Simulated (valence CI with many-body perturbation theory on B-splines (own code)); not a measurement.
**Ra81+: electric-dipole lines**

Level of theory: configuration interaction combined with many-body perturbation theory (CI+MBPT): five valence electrons over a frozen Dirac-Fock core [He], radial functions for each j: 11 s, 11 p, 10 d, 8 f, 5 g, 2 h, with the one-electron correlation potential Σ1, the two-electron term Σ2, the three-electron term Σ3, Breit, model QED; selected CI, second order for the rest, scaled by the run's own slope (own B-spline code, finite nucleus).

The last digits are not significant, and no measured levels were compared; by estimate large intervals hold to a few tenths of a per cent, small ones and those within an open d or f shell to about a per cent. Among the levels kept, up to 8500 cm⁻¹ of a level comes from second order outside the variational space, and about a tenth of that is noise between levels of different J, which matters for small intervals.

Lines 51 to 100 of 600 in falling wavelength, among levels below 20931 eV, chosen from the strongest by gf and those to the six lowest levels. Wavelengths and rates use the calculated energies. Electric multipoles are in the length gauge, E1 and E2 with the static RPA response of the core. Weak lines are less certain than strong ones. Lines between different terms over intervals too small for the method are left out, as are lines whose strength nearly cancels. The highest levels of a list are the least certain.

Levels are named by their leading jj configuration (3d3/2^4 stands for four electrons in 3d with j = 3/2), which in mixed levels can hold well under half, so a name can repeat and another be missing. Letters in brackets count levels of one name in rising energy.

```
λ vac (Å)                               Upper                               Lower   A (s⁻¹)  log gf  Branch %
    26.84          (2s 2p1/2^2 2p3/2^2) J=5/2          (2s^2 2p1/2 2p3/2^2) J=3/2  4.59e+10   -1.53       0.3
    24.55          (2s 2p1/2^2 2p3/2^2) J=1/2          (2s^2 2p1/2 2p3/2^2) J=1/2  1.09e+11   -1.71       0.2
    21.45          (2s 2p1/2^2 2p3/2^2) J=3/2          (2s^2 2p1/2 2p3/2^2) J=5/2  1.28e+11   -1.45       0.1
    20.66          (2s 2p1/2^2 2p3/2^2) J=3/2          (2s^2 2p1/2 2p3/2^2) J=3/2  3.79e+10   -2.01       0.0
    12.12  (2s 2p1/2 2p3/2^2 3d3/2) J=5/2 [e]  (2s 2p1/2 2p3/2^2 3p1/2) J=3/2 [d]  3.19e+12   -0.38       0.1
    12.10  (2s^2 2p1/2 2p3/2 3d3/2) J=5/2 [b]  (2s^2 2p1/2 2p3/2 3p1/2) J=3/2 [b]  3.14e+12   -0.38       0.1
    12.10  (2s 2p1/2 2p3/2^2 3d3/2) J=3/2 [e]  (2s 2p1/2 2p3/2^2 3p1/2) J=1/2 [c]  1.75e+12   -0.81       0.0
    12.09  (2s 2p1/2 2p3/2^2 3d3/2) J=7/2 [b]  (2s 2p1/2 2p3/2^2 3p1/2) J=5/2 [b]  2.43e+12   -0.37       0.1
    12.07  (2s 2p1/2 2p3/2^2 3d3/2) J=3/2 [e]  (2s 2p1/2 2p3/2^2 3p1/2) J=3/2 [d]  1.36e+12   -0.93       0.0
    12.03  (2s^2 2p1/2 2p3/2 3d3/2) J=3/2 [b]  (2s^2 2p1/2 2p3/2 3p1/2) J=3/2 [b]  3.35e+12   -0.54       0.1
    12.02  (2s 2p1/2 2p3/2^2 3d3/2) J=3/2 [f]  (2s 2p1/2 2p3/2^2 3p1/2) J=3/2 [d]  2.09e+12   -0.74       0.1
    12.02  (2s 2p1/2 2p3/2^2 3d3/2) J=5/2 [b]  (2s 2p1/2 2p3/2^2 3p1/2) J=5/2 [b]  3.76e+12   -0.31       0.1
    11.93  (2s 2p1/2 2p3/2^2 3d3/2) J=3/2 [b]  (2s 2p1/2 2p3/2^2 3p1/2) J=5/2 [b]  4.80e+12   -0.39       0.1
    11.93  (2s 2p1/2 2p3/2^2 3d3/2) J=1/2 [d]  (2s 2p1/2 2p3/2^2 3p1/2) J=1/2 [c]  2.72e+12   -0.94       0.1
    11.88  (2s 2p1/2 2p3/2^2 3p3/2) J=5/2 [a]     (2s 2p1/2 2p3/2^2 3s) J=3/2 [a]  3.55e+12   -0.35       0.8
    11.88  (2s^2 2p1/2 2p3/2 3d3/2) J=1/2 [b]  (2s^2 2p1/2 2p3/2 3p1/2) J=3/2 [b]  4.09e+12   -0.76       0.1
    11.88  (2s 2p1/2 2p3/2^2 3p3/2) J=3/2 [a]     (2s 2p1/2 2p3/2^2 3s) J=5/2 [b]  2.59e+12   -0.66       0.3
    11.84  (2s 2p1/2 2p3/2^2 3p3/2) J=7/2 [b]     (2s 2p1/2 2p3/2^2 3s) J=5/2 [b]  2.92e+12   -0.31       0.9
    11.80  (2s 2p1/2 2p3/2^2 3p3/2) J=3/2 [e]     (2s 2p1/2 2p3/2^2 3s) J=1/2 [c]  3.32e+12   -0.56       0.6
    11.80  (2s^2 2p1/2 2p3/2 3d3/2) J=5/2 [a]      (2s^2 2p1/2 2p3/2 3p1/2) J=5/2  1.15e+12   -0.84       0.3
    11.78  (2s 2p1/2 2p3/2^2 3p3/2) J=1/2 [c]     (2s 2p1/2 2p3/2^2 3s) J=1/2 [c]  6.35e+12   -0.58       0.6
    11.78          (2s^2 2p3/2^2 3d5/2) J=9/2         (2s 2p1/2 2p3/2^2 3s) J=7/2  1.86e+12   -0.41      27.0
    11.77  (2s 2p1/2 2p3/2^2 3p3/2) J=1/2 [a]     (2s 2p1/2 2p3/2^2 3s) J=3/2 [a]  7.78e+12   -0.49       1.0
    11.77  (2s 2p1/2^2 2p3/2 3d3/2) J=5/2 [a]  (2s 2p1/2^2 2p3/2 3p1/2) J=3/2 [a]  2.63e+12   -0.49       0.8
    11.76  (2s 2p1/2^2 2p3/2 3d3/2) J=5/2 [a]      (2s 2p1/2^2 2p3/2 3p1/2) J=5/2  3.01e+12   -0.43       0.9
    11.76       (2p1/2^2 2p3/2^2 3p3/2) J=5/2          (2p1/2^2 2p3/2^2 3s) J=3/2  3.62e+12   -0.35       0.4
    11.75       (2p1/2^2 2p3/2^2 3p3/2) J=1/2          (2p1/2^2 2p3/2^2 3s) J=3/2  7.69e+12   -0.50       0.9
    11.74  (2s 2p1/2^2 2p3/2 3d3/2) J=3/2 [b]  (2s 2p1/2^2 2p3/2 3p1/2) J=3/2 [b]  2.41e+12   -0.70       0.5
    11.73  (2s 2p1/2^2 2p3/2 3d3/2) J=3/2 [b]      (2s 2p1/2^2 2p3/2 3p1/2) J=1/2  3.09e+12   -0.59       0.6
    11.72  (2s 2p1/2^2 2p3/2 3p3/2) J=3/2 [a]     (2s 2p1/2^2 2p3/2 3s) J=3/2 [a]  5.86e+12   -0.32       0.8
    11.71          (2s^2 2p3/2^2 3d3/2) J=7/2          (2s^2 2p3/2^2 3p1/2) J=5/2  5.69e+12   -0.03       0.2
    11.70  (2s 2p1/2 2p3/2^2 3d3/2) J=5/2 [a]  (2s 2p1/2 2p3/2^2 3p1/2) J=5/2 [a]  3.05e+12   -0.42       0.4
    11.70  (2s 2p1/2 2p3/2^2 3p3/2) J=7/2 [c]     (2s 2p1/2 2p3/2^2 3s) J=5/2 [c]  8.00e+12    0.12       1.1
    11.70  (2s^2 2p1/2 2p3/2 3p3/2) J=3/2 [a]     (2s^2 2p1/2 2p3/2 3s) J=3/2 [b]  4.05e+12   -0.48      25.0
    11.70      (2s^2 2p3/2^2 3d3/2) J=3/2 [a]          (2s^2 2p3/2^2 3p1/2) J=3/2  4.44e+12   -0.44       0.1
    11.70  (2s 2p1/2^2 2p3/2 3d3/2) J=5/2 [b]  (2s 2p1/2^2 2p3/2 3p1/2) J=3/2 [b]  5.75e+12   -0.15       2.2
    11.69          (2s^2 2p3/2^2 3d3/2) J=5/2          (2s^2 2p3/2^2 3p1/2) J=5/2  3.02e+12   -0.43       0.1
    11.69  (2s 2p1/2 2p3/2^2 3p3/2) J=5/2 [c]     (2s 2p1/2 2p3/2^2 3s) J=3/2 [d]  5.41e+12   -0.18       0.7
    11.68  (2s 2p1/2^2 2p3/2 3d3/2) J=3/2 [a]  (2s 2p1/2^2 2p3/2 3p1/2) J=3/2 [a]  4.58e+12   -0.43       0.6
    11.68          (2s^2 2p1/2^2 3d3/2) J=3/2          (2s^2 2p1/2^2 3p1/2) J=1/2  5.71e+12   -0.33       1.1
    11.68  (2s 2p1/2 2p3/2^2 3d3/2) J=5/2 [c]  (2s 2p1/2 2p3/2^2 3p1/2) J=5/2 [c]  1.01e+12   -0.91       0.2
    11.68          (2s^2 2p3/2^2 3p3/2) J=5/2             (2s^2 2p3/2^2 3s) J=3/2  3.94e+12   -0.32      16.3
    11.68          (2s^2 2p3/2^2 3d3/2) J=5/2          (2s^2 2p3/2^2 3p1/2) J=3/2  2.66e+12   -0.49       0.1
    11.67      (2s^2 2p3/2^2 3d3/2) J=3/2 [b]          (2s^2 2p3/2^2 3p1/2) J=1/2  5.57e+12   -0.34       0.2
    11.67          (2s^2 2p3/2^2 3p3/2) J=1/2             (2s^2 2p3/2^2 3s) J=3/2  8.31e+12   -0.47      32.7
    11.66  (2s^2 2p1/2 2p3/2 3d3/2) J=5/2 [a]  (2s^2 2p1/2 2p3/2 3p1/2) J=3/2 [a]  4.50e+12   -0.26       1.1
    11.66  (2s^2 2p1/2 2p3/2 3d3/2) J=3/2 [a]  (2s^2 2p1/2 2p3/2 3p1/2) J=3/2 [a]  2.22e+12   -0.74       0.2
    11.66  (2s 2p1/2 2p3/2^2 3d3/2) J=7/2 [c]  (2s 2p1/2 2p3/2^2 3p1/2) J=5/2 [c]  5.70e+12   -0.03       3.8
    11.66  (2s 2p1/2 2p3/2^2 3d3/2) J=3/2 [c]  (2s 2p1/2 2p3/2^2 3p1/2) J=1/2 [a]  5.16e+12   -0.38       0.8
    11.65      (2s 2p1/2^2 2p3/2 3d3/2) J=7/2      (2s 2p1/2^2 2p3/2 3p1/2) J=5/2  5.68e+12   -0.03       4.7
```

How does gf follow from A for the line at 12.03 Å?

gf = 1.4992 × (2J+1)_upper × A / σ², with σ = 8313539 cm⁻¹ and 2J+1 = 4: gf = 0.291.

The calculation behind this took 2.6 min of wall time on one thread of Intel Xeon Platinum 8488C (Sapphire Rapids). The host was shared with other jobs.
